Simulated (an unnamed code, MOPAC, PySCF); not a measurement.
SeSi28H36 (central Si replaced), neutral singlet in the gas phase. The geometry has C3v symmetry (within 0.05 Å) and had no frequency check at the DFT level, so a distortion to lower symmetry isn't ruled out.

Z-matrix (Å, degrees):
```
Se
Si 1 2.4713
Si 2 2.3428 1 111.29
H 3 1.5132 2 108.59 1 -179.98
Si 2 2.3540 3 114.04 4 62.89
H 5 1.5133 2 105.00 3 -63.21
Si 5 2.3531 6 109.89 2 -121.71
H 7 1.5038 5 113.05 6 52.16
H 7 1.5099 8 108.30 5 119.40
Si 7 2.3531 8 113.05 9 119.41
H 10 1.5133 7 109.89 8 -52.19
Si 10 2.3541 11 105.01 7 -121.68
Si 12 2.3427 10 114.05 11 63.25
H 13 1.5132 12 108.61 10 -62.87
Si 12 2.3541 13 114.05 14 62.90
H 15 1.5133 12 105.01 13 -63.22
Si 15 2.3531 16 109.88 12 -121.66
H 17 1.5038 15 113.02 16 52.25
H 17 1.5099 18 108.30 15 119.41
Si 17 2.3530 18 113.04 19 119.42
H 20 1.5133 17 109.89 18 -52.29
Si 20 2.3541 21 105.01 17 -121.65
Si 22 2.3427 20 114.05 21 63.25
H 23 1.5132 22 108.62 20 -62.88
Si 22 2.3540 23 114.05 24 62.90
H 25 1.5133 22 105.01 23 -63.22
Si 25 2.3530 26 109.90 22 -121.70
H 27 1.5038 25 113.05 26 52.27
H 27 1.5099 28 108.30 25 119.41
Si 27 2.3531 28 113.03 29 119.41
H 30 1.5133 27 109.88 28 -52.19
Si 13 2.3582 14 109.29 12 -123.56
H 32 1.5033 13 112.58 14 51.05
H 32 1.5108 33 108.06 8 179.93
Si 23 2.3582 24 109.30 22 123.54
H 35 1.5033 23 112.58 24 -51.02
H 35 1.5108 36 108.07 28 179.87
Si 23 2.3583 24 109.30 22 -123.61
H 38 1.5033 23 112.59 24 50.99
H 38 1.5108 39 108.07 18 179.93
Si 25 2.3664 26 108.29 22 125.15
H 41 1.5041 25 110.68 26 -46.36
H 41 1.5128 42 107.06 25 -112.55
Si 41 2.3645 42 113.27 43 -116.94
H 44 1.5164 41 104.66 42 63.47
Si 44 2.3181 45 116.92 41 127.39
Si 46 2.3182 44 117.68 45 75.05
H 47 1.5164 46 116.92 44 -75.02
Si 46 2.3182 44 117.64 45 -75.00
H 49 1.5164 46 116.91 44 75.03
Si 44 2.3643 45 104.68 41 -105.24
H 51 1.5041 44 113.27 45 -63.50
H 51 1.5127 52 107.06 30 112.58
Si 47 2.3644 48 104.68 46 -127.39
H 54 1.5041 47 113.26 48 63.49
H 54 1.5127 55 107.06 52 -178.02
Si 47 2.3644 48 104.67 54 -105.24
H 57 1.5041 47 113.25 48 -63.45
H 57 1.5127 58 107.06 10 112.56
Si 49 2.3644 50 104.67 46 -127.40
H 60 1.5041 49 113.27 50 63.50
H 60 1.5127 61 107.06 58 -178.06
Si 49 2.3645 50 104.66 60 -105.20
H 63 1.5041 49 113.28 50 -63.41
H 63 1.5128 64 107.06 42 177.89
```
Charge 0, spin multiplicity 1.

All levels are single points at this geometry (PBE-D3(BJ)/def2-SVP); Pople sets use spherical d functions. Orbital energies aren't observables, and empty levels follow the basis.

B3LYP-D3(BJ)/def2-SVP in the unnamed code gives dipole (D) = 3.62.

**Question.** Estimate the dipole (D) from each of these levels: CAM-B3LYP-D3(BJ)/def2-SVP in the unnamed code; HF/STO-3G in PySCF; AM1 in MOPAC; PM3 in MOPAC; PM7 in MOPAC.

**Answer.** 
```json
[
 {"level": "CAM-B3LYP-D3(BJ)/def2-SVP in the unnamed code", "dipole (D)": "4.99"},
 {"level": "HF/STO-3G in PySCF", "dipole (D)": "10.49"},
 {"level": "AM1 in MOPAC", "dipole (D)": "0.49"},
 {"level": "PM3 in MOPAC", "dipole (D)": "0.48"},
 {"level": "PM7 in MOPAC", "dipole (D)": "4.69"}
]
```
